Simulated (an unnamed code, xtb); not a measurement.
One start, two levels: H7Si3 (intended: SMILES [SiH3][SiH][SiH3]), every atom displaced at random, sigma 0.20 A.

```xyz
10

Si    -0.3201     1.5598    -0.9138
Si    -0.1602    -0.4591    -0.3791
Si     0.3116    -1.5432     1.7117
H      0.9898     2.5941    -1.7966
H     -0.6941     2.4398    -0.3163
H     -1.4021     1.6172    -2.1228
H      0.5612    -1.2614    -1.8436
H      1.6787    -2.1196     1.6522
H     -0.6214    -2.4255     1.8951
H     -0.3434    -0.4023     2.1132
```
Charge 0, spin multiplicity 2.

With GFN2-xTB in xtb 6.7.1 the first stationary point (minimum) lies 132.1 kcal/mol below the start; the intended bonds are there; point group Cs.

Question: What does B3LYP (VWN5)/def2-TZVP, unrestricted (unnamed code) give from the same start?

Answer: The same connectivity: the first stationary point (minimum) lies 128.3 kcal/mol below the start; the intended bonds are there; point group Cs.
Distances (Å): Si1–Si2 2.339, Si1–H4 1.487, Si1–H5 1.483, Si1–H6 1.484, Si2–Si3 2.339, Si2–H7 1.489, Si3–H8 1.487, Si3–H9 1.484, Si3–H10 1.483; angles (°): Si2–Si1–H4 112.5, Si2–Si1–H5 109.1, Si2–Si1–H6 109.7, H4–Si1–H5 108.3, H4–Si1–H6 108.3, H5–Si1–H6 108.9, Si1–Si2–Si3 118.7, Si1–Si2–H7 112.4, Si3–Si2–H7 112.3, Si2–Si3–H8 112.4, Si2–Si3–H9 109.8, Si2–Si3–H10 109.1, H8–Si3–H9 108.2, H8–Si3–H10 108.4 (the first ones only). GFN2-xTB: This xTB method has no spin polarisation; the multiplicity only sets the occupations.
B3LYP (VWN5): <S²> = 0.75. Bonds are judged by distance (1.2 times the sum of covalent radii, 1.32 for bridging hydrogen, 1.5 where pieces are held stiffly; atoms across a flat four-ring of two O, N, S or halogen bridges, and doubly bridged s-block atoms, are not joined).
